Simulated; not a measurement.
Reactions of CH5ClGeSe, SMILES `Cl[CH2][GeH2][SeH]`.

Gas-phase electronic energies from the program, PBE0-D4/def2-TZVP geometries. CBS: MP2 limit from def2 TZ/QZ plus the TZ coupled-cluster correction, frozen cores. This one scheme is used for every species. DFT in def2-TZVPP. B3LYP here is the variant with VWN-RPA as its local correlation; programs differ in this. For Ge, Se outer-core shells are correlated without core-valence functions, which leaves a few kJ/mol of doubt a bond. Scalar relativity is left out up to krypton. One conformer a species, not always the lowest.

| reaction | ωB97M-V (eV) | B3LYP-D4 (eV) |
| --- | --- | --- |
| `Cl[CH2][GeH2][SeH]` + `C=NC` → `C=NC[SeH]` + `Cl[CH2][GeH3]` | 1.09 | 1.09 |
| `Cl[CH2][GeH2][SeH]` + `NC[SiH3]` → `Cl[CH2][GeH3]` + `NC([SiH3])[SeH]` | 1.07 | 1.06 |
| `Cl[CH2][GeH2][SeH]` + `BC` → `B[CH2][GeH2][SeH]` + `CCl` | -0.26 | -0.26 |
| `Cl[CH2][GeH2][SeH]` + SiH₄ → `[SiH3][SeH]` + `Cl[CH2][GeH3]` | 0.02 | 0.06 |
| `Cl[CH2][GeH2][SeH]` + `CC(=N)F` → `[F][GeH2][CH2]Cl` + `CC(=N)[SeH]` | 0.04 | -0.03 |
| `Cl[CH2][GeH2][SeH]` + CH₃OH → `C[O][GeH2][SeH]` + `CCl` | -0.56 | -0.60 |
| `Cl[CH2][GeH2][SeH]` + `C=O` → `O=[CH][GeH2][SeH]` + `CCl` | -0.01 | -0.06 |
| `Cl[CH2][GeH2][SeH]` + `CC1=CN1` → `[CH3][GeH2][SeH]` + `ClCC1=CN1` | -0.05 | -0.06 |
| `Cl[CH2][GeH2][SeH]` + HCl → `[Cl][GeH2][SeH]` + `CCl` | -0.93 | -0.95 |
| `Cl[CH2][GeH2][SeH]` + `[Cl][AlH][Cl]` → `[Cl][Al]([Cl])[SeH]` + `Cl[CH2][GeH3]` | -0.59 | -0.57 |

Question: Give the CCSD(T)/CBS values in the same order. (An estimate is asked.)

Answer: Computed: 1.08, 1.05, -0.29, 0.01, -0.06, -0.53, 0.03, -0.04, -0.87, -0.63 eV.

Largest T1 diagnostic: 0.015, for `C=O`.

Wall-clock times of runs on species here (2 to 11 atoms): PBE0-D4/def2-TZVPP single point (25 runs), 0.2 to 11 s each; PBE0-D4/def2-TZVP vibrational analysis (20 runs), 1.5 s to 4.6 min each. They ran on 2 to 4 threads of various AMD EPYC, Arm Neoverse and Intel Xeon processors (where recorded). Some hosts were shared, and the program was a development build.
